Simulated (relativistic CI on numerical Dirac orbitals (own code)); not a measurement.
## Sg68+: q coefficients and field-shift factors

These numbers are calculated, not measured: Dirac-Coulomb-Breit CI, orbitals from a KLI potential per configuration, derivatives by finite differences, unscaled Slater integrals, QED left out (own radial code, finite nucleus).

CI space (outside the closed core [Ar] 3d10): 4s2 4p6 4d2, 4s2 4p6 4d 4f, 4s2 4p5 4d3, 4s 4p6 4d2 4f, 4s2 4p6 4f 5s, 4s2 4p6 4f2, 4s 4p6 4f3, 4p6 4d4, 4p5 4d5. Double excitations out of closed p, d and f shells are left out; levels of such configurations are missing from the list, as are those of other unlisted configurations, and high levels can miss mixing partners.

With x = (α/α₀)² − 1 an excitation energy changes as ω = ω₀ + qx; K = 2q/ω₀ is the relative enhancement. Terms are leading LS components, so labels can repeat. The field-shift factor is F = δν/δ⟨r²⟩ for the transition from the lowest level.

Lowest level 4s2 4p6 4d2 3F_2.

| Level | ω₀ (cm⁻¹) | q (cm⁻¹) | F (GHz/fm²) |
| --- | --- | --- | --- |
| 4s2 4p6 4d2 3P_0 | 122753 | 10360 | 3.95 |
| 4s2 4p6 4d2 3F_3 | 971046 | 1.038e+06 | 192 |
| 4s2 4p6 4d2 3P_2 | 1024513 | 1.038e+06 | 194 |
| 4s2 4p6 4d2 3P_1 | 1047064 | 1.042e+06 | 196 |
| 4s2 4p6 4d2 1G_4 | 1049168 | 1.038e+06 | 195 |
| 4s2 4p6 4d2 3F_4 | 1985261 | 2.076e+06 | 385 |
| 4s2 4p6 4d2 1D_2 | 2028994 | 2.08e+06 | 388 |
| 4s2 4p6 4d2 1S_0 | 2146635 | 2.08e+06 | 389 |
| 4s2 4p5 4d3 3D°_2 | 2287917 | 223000 | 215 |
| 4s2 4p5 4d3 3P°_1 | 2330202 | 238200 | 225 |
| 4s2 4p5 4d3 3P°_0 | 2336875 | 222100 | 226 |
| 4s2 4p5 4d3 3F°_3 | 2352765 | 220600 | 213 |
| 4s2 4p5 4d3 5F°_3 | 3195617 | 1.253e+06 | 401 |

At this charge energies of transitions that change n are usually good to better than 1 %, and those within a shell (Δn = 0) to a few per cent.

Problem. Which transition from the lowest level has the largest |K|?

Solution. 4s2 4p6 4d2 3F_3 at 971046 cm⁻¹, K = 2.14.
